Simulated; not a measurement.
A set of 12 reactions (group exchange), with CCSD(T)/CBS values in kJ/mol:

```tsv
reaction	ΔE
`[F][InH][I]` + CH₃OH → `O[CH2][InH][I]` + H–F	84.6
`BC[SiH3]` + `[CH3][SbH][CH3]` → `[BH2][Sb]([CH3])[CH3]` + `C[SiH3]`	12.5
`[NH2][SbH][OH]` + SiH₄ → `[OH][SbH][SiH3]` + NH₃	-23.9
`[F][InH][I]` + `CF` → `F[CH2][InH][I]` + H–F	94.8
`OBSCO` + `CCCBr` → `OBCCBr` + `CSCO`	71.1
`[F][GeH2][I]` + `C[SiH2]C(O)O` → `C[SiH2][GeH2][F]` + `OC(O)I`	86.3
`OCC(O)(F)F` + CH₄ → `CC(O)(F)CO` + H–F	-6.4
`O[SiH2]N[SiH](O)F` + CH₃OH → `OC[SiH2]O` + `N[SiH](O)F`	89.9
`C=[CH][AlH][CH2][SiH3]` + `CCl` → `[SiH3][CH2][AlH][CH2]Cl` + `C=C`	-1.2
`FBC(F)Cl` + `C[CH](F)[AlH2]` → `C[CH]([AlH2])BF` + `FC(F)Cl`	-86.0
`[CH3][InH][SH]` + `CCO` → `C[CH](O)[InH][SH]` + CH₄	14.9
`CO[SiH](C)Cl` + `NCN` → `CC(N)N` + `C[SiH](O)Cl`	-70.3
```

Calculated with an electronic-structure code (gas phase, PBE0-D4/def2-TZVP geometries, no zero-point term in ΔE). CCSD(T)/CBS adds triple-zeta CCSD(T) − MP2 to the extrapolated MP2 energy (def2 sets, frozen cores). This one scheme is used for every species. Functionals use def2-TZVPP. B3LYP here is the variant with VWN-RPA as its local correlation; programs differ in this. Elements past krypton have def2 core potentials. For Br, Ge, I, In, Sb outer-core shells are correlated without core-valence functions, which leaves a few kJ/mol of doubt a bond. Scalar relativity is left out up to krypton. One conformer a species, not always the lowest. Close contacts that the SMILES don't draw, and that count in the energies: Cl···Al 2.48 Å in `[SiH3][CH2][AlH][CH2]Cl`.

Problem. Give the mean, mean absolute and largest difference (level minus CCSD(T)/CBS, kJ/mol) for: PBE0-D4, B3LYP-D4, ωB97X-V, B2PLYP, r2SCAN, PBE0, B3LYP, HF/def2-TZVPP, MP2/def2-TZVPP, SCS-MP2/def2-TZVPP, CCSD/def2-TZVPP, CCSD(T)/def2-TZVPP, HF/def2-QZVPP, HF/CBS(def2). (Best estimate.)

Solution. The program gave:
| level | mean | mean absolute | largest |
| --- | --- | --- | --- |
| PBE0-D4 | -0.9 | 4.8 | 13.5 |
| B3LYP-D4 | 3.8 | 5.3 | 16.5 |
| ωB97X-V | 5.1 | 5.9 | 17.2 |
| B2PLYP | 5.1 | 5.2 | 16.0 |
| r2SCAN | 2.1 | 6.2 | 22.9 |
| PBE0 | 0.7 | 4.8 | 17.5 |
| B3LYP | 6.7 | 7.8 | 23.8 |
| HF/def2-TZVPP | 16.3 | 16.5 | 38.2 |
| MP2/def2-TZVPP | -0.7 | 3.9 | -10.0 |
| SCS-MP2/def2-TZVPP | 3.6 | 3.9 | 8.9 |
| CCSD/def2-TZVPP | 2.7 | 3.2 | 8.7 |
| CCSD(T)/def2-TZVPP | 0.8 | 2.2 | 6.8 |
| HF/def2-QZVPP | 17.1 | 17.5 | 41.2 |
| HF/CBS(def2) | 17.2 | 17.6 | 41.6 |

The largest T1 diagnostic in the set is 0.014, for `[NH2][SbH][OH]` (customary mark 0.02).

CCSD(T)/CBS is a level of theory with its own doubt, and the functionals carry their triple-zeta basis error, so these figures describe this set and don't rank the functionals.

Wall times of runs on species here (2 to 14 atoms): PBE0-D4/def2-TZVPP single point (43 runs), 0.15 to 14 s each on 2 to 4 threads, plus one NVIDIA H100 GPU for 3 of the runs; wB97X-V/def2-TZVPP single point (43 runs), 0.4 to 17 s each on 2 to 4 threads, plus one NVIDIA H100 GPU for 3 of the runs; PBE0-D4/def2-TZVP relaxation (43 runs), 0.76 to 98 s each on 2 to 4 threads, plus one NVIDIA H100 GPU for 3 of the runs; PBE0-D4/def2-TZVP vibrational analysis (31 runs), 1.2 s to 3.5 min each on 2 to 4 threads. They ran on various AMD EPYC, Arm Neoverse and Intel Xeon processors (where recorded). Some hosts and some GPUs were shared, so the times are rough. The program was a development build.
